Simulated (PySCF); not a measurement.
Ranking problems on computed properties.

Species are written as SMILES; each is one conformer at its optimised geometry, gas phase, non-relativistic unless stated; the electronic structure was computed with PySCF and density fitting.

Dipoles, sizes and rotational constants follow the conformer. The torsions of the flexible species, by atom-mapped SMILES:
- `[CH3:1][O:2][C@H:3]([F:4])[C:5]([CH3:6])([CH3:7])[CH3:8]`: C1–O2–C3–F4 -65°, O2–C3–C5–C6 59°
- `[CH3:1][O:2][CH:3]([O:4][CH3:5])[C@@H:6]([F:7])[C:8](=[O:9])[Cl:10]`: C1–O2–C3–O4 61°, O2–C3–O4–C5 -166°, O2–C3–C6–F7 151°, C3–C6–C8–O9 -106°
- `[O:1]=[C:2]([C:3]([F:4])([F:5])[F:6])[C:7]([F:8])([F:9])[F:10]`: O1–C2–C3–F4 -19°, O1–C2–C7–F8 100°
- `[CH3:1][O:2][Si:3]([CH3:4])([O:5][CH3:6])[S:7][SiH3:8]`: C1–O2–Si3–C4 -64°, O2–Si3–O5–C6 168°, O2–Si3–S7–Si8 6°
- `[CH3:1][S:2][Si@:3]([NH2:4])([C:5]#[N:6])[SiH2:7][SiH2:8][C:9]#[N:10]`: C1–S2–Si3–N4 52°, S2–Si3–Si7–Si8 -64°, Si3–Si7–Si8–C9 -30°, H–N4–Si3–S2 -165°, H–N4–Si3–S2 56°
- `[H]/[N:8]=[CH:7]/[C@H:5]([N:3]([CH:2]=[CH2:1])[SiH3:4])[CH3:6]`: C1–C2–N3–Si4 172°, C2–N3–C5–C6 73°, N3–C5–C7–N8 156°
- `[CH3:1][C:2](=[O:3])[O:4][C@@H:5]([CH3:6])[C@@H:7]([CH3:8])[Cl:9]`: C1–C2–O4–C5 -178°, C2–O4–C5–C6 125°, O4–C5–C7–C8 57°
- `[CH3:1][CH2:2][C@H:3]1[CH:4]=[C:5]([F:6])[S:7][CH2:8]1`: C1–C2–C3–C4 64°
- `[F:1][C:2]([F:3])([F:4])/[CH:5]=[P:6]/[CH2:7][C:8]([F:9])([F:10])[F:11]`: F1–C2–C5–P6 -119°, C5–P6–C7–C8 -84°, P6–C7–C8–F9 -171°

The conformers of `N[SiH2][SiH2]NCC(F)(F)F` aren't listed.

Problem. Rank by HOMO–LUMO gap, highest first (PBE0/pcSseg-1 at GFN2-xTB geometries).
A. `CO[C@H](F)C(C)(C)C`
B. `O=C(C(F)(F)F)C(F)(F)F`
C. `CO[Si](C)(OC)S[SiH3]`
D. `O(C)C(OC)[C@@H](F)C(=O)Cl`

Solution. A (9.70 eV), C (7.40 eV), D (6.86 eV), B (6.48 eV).

Problem. Give the two extremes of that set in kcal/mol.

Solution. `O=C(C(F)(F)F)C(F)(F)F`: 149 kcal/mol; `CO[C@H](F)C(C)(C)C`: 224 kcal/mol.

Problem. Rank by smallest rotational constant, lowest first (GFN2-xTB).
A. `CC(=O)O[C@@H](C)[C@@H](C)Cl`
B. `C[C@@H]1OC(=O)OC1(F)F`
C. `CS[Si@](N)(C#N)[SiH2][SiH2]C#N`
D. `[H]/N=C/[C@@H](C)N([SiH3])C=C`
E. `C(F)(F)(C(=O)C(F)(F)F)F`
F. `CO[C@H](F)C(C)(C)C`

Solution. C (0.424 GHz), A (0.676 GHz), E (0.939 GHz), D (1.013 GHz), B (1.215 GHz), F (1.303 GHz).

Problem. By how much do the two ends of that ranking differ?

Solution. By 0.879 GHz, between `CO[C@H](F)C(C)(C)C` and `CS[Si@](N)(C#N)[SiH2][SiH2]C#N`.

Problem. Rank by dipole moment, lowest first (PBE0/pcSseg-1 at GFN2-xTB geometries).
A. `C(C/P=C/C(F)(F)F)(F)(F)F`
B. `[H]/N=C/[C@@H](C)N([SiH3])C=C`
C. `C[C@@H]1OC(=O)OC1(F)F`
D. `CC[C@H]1C=C(F)SC1`
E. `CS[Si@](N)(C#N)[SiH2][SiH2]C#N`
F. `O=C(C(F)(F)F)C(F)(F)F`

Solution. F (0.36 D), B (1.67 D), D (2.71 D), A (2.95 D), E (3.25 D), C (4.15 D).

Problem. Give the two extremes of that set in atomic units.

Solution. `O=C(C(F)(F)F)C(F)(F)F`: 0.14 au; `C[C@@H]1OC(=O)OC1(F)F`: 1.63 au.

Problem. Rank by HOMO energy, lowest first (PBE0/pcSseg-1 at GFN2-xTB geometries).
A. `N[SiH2][SiH2]NCC(F)(F)F`
B. `COC(OC)[C@@H](F)C(=O)Cl`
C. `O=C(C(F)(F)F)C(F)(F)F`
D. `CO[C@H](F)C(C)(C)C`
E. `CO[Si](C)(OC)S[SiH3]`
F. `CC[C@H]1C=C(F)SC1`

Solution. C (-9.47 eV), D (-8.22 eV), B (-8.07 eV), A (-7.20 eV), E (-7.07 eV), F (-6.15 eV).

Problem. Give the two extremes of that set in hartree.

Solution. `O=C(C(F)(F)F)C(F)(F)F`: -0.348 Eh; `CC[C@H]1C=C(F)SC1`: -0.226 Eh.

Time and hardware: 11 timed runs behind this (PBE0/pcSseg-1 NMR shielding; inputs of 10 to 21 atoms) took 22 s to 2.2 min of wall time each (median 62 s), on one thread of various Arm Neoverse and Intel Xeon processors (where recorded). Some hosts were shared, so the times are rough.
